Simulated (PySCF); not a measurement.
Atoms are numbered as in `[CH:1]#[C:2][Si@@H:3]1[CH:4]=[C:5]([C:6](=[CH2:7])[CH3:8])[SiH2:9][O:10]1` (H(Xn): hydrogen on atom n). Ha(Si9) is cis to C2 on the ring; Ha(C7) is cis to C5; Hb(Si9) is trans to C2 on the ring; Hb(C7) is trans to C5.

Theory: GFN2-xTB structure, shieldings: GIAO PBE0/pcSseg-1, in PySCF (no solvent, non-relativistic Hamiltonian, a single conformation, averaged over atoms made equivalent by symmetry, fast rotation or ring inversion).

List the cross peaks expected in HSQC, COSY and HMBC spectra.

Answers



HSQC (one-bond C–H):
| δH | δC |
| --- | --- |
| 6.78 (H(C4)) | 146.4 (C4) |
| 5.61 (Hb(C7)) | 127.4 (C7) |
| 5.07 (Ha(C7)) | 127.4 (C7) |
| 2.08 (H(C8)) | 23.2 (C8) |
| 2.01 (H(C1)) | 102.5 (C1) |

COSY cross peaks (H two or three bonds apart, from the bond graph; peaks can be absent where the dihedral angle is near 90°):
| δH | δH |
| --- | --- |
| 6.78 (H(C4)) | 5.46 (H(Si3)) |
| 5.61 (Hb(C7)) | 5.07 (Ha(C7)) |
| 5.53 (Ha(Si9)) | 5.48 (Hb(Si9)) |

HMBC (two and three bonds, from the bond graph):
| δH | δC |
| --- | --- |
| 6.78 (H(C4)) | 172.0 (C5), 152.5 (C6), 89.5 (C2) |
| 5.61 (Hb(C7)) | 172.0 (C5), 152.5 (C6), 23.2 (C8) |
| 5.53 (Ha(Si9)) | 172.0 (C5), 152.5 (C6), 146.4 (C4) |
| 5.48 (Hb(Si9)) | 172.0 (C5), 152.5 (C6), 146.4 (C4) |
| 5.46 (H(Si3)) | 172.0 (C5), 146.4 (C4), 102.5 (C1), 89.5 (C2) |
| 5.07 (Ha(C7)) | 172.0 (C5), 152.5 (C6), 23.2 (C8) |
| 2.08 (H(C8)) | 172.0 (C5), 152.5 (C6), 127.4 (C7) |
| 2.01 (H(C1)) | 89.5 (C2) |

Shifts are taken against calculated references (same method and geometry level): ¹H (31.72 ppm) and ¹³C (186.93 ppm) vs TMS.

Short H···H contacts in this conformer between protons four or more bonds apart (candidates for NOE cross peaks, intensity ∝ r⁻⁶): Hb(C7)···H(C8) 2.34 Å, H(C4)···H(C8) 2.41 Å.

Shifts are as computed. Against solution values, carbons near 30 ppm lie about +3 ppm off and those near 130 ppm about +5 ppm. Of 1309 compounds with measured shifts, 239 miss one by over three times the rms of a fit or turn the order of signals round; such compounds aren't used in these exercises.

Time and hardware: the PBE0/pcSseg-1 NMR shielding run behind this (20 atoms in its input) took 92 s of wall time on one thread of Arm Neoverse N1, with a peak memory of 0.99 GiB. The host was shared with other jobs.
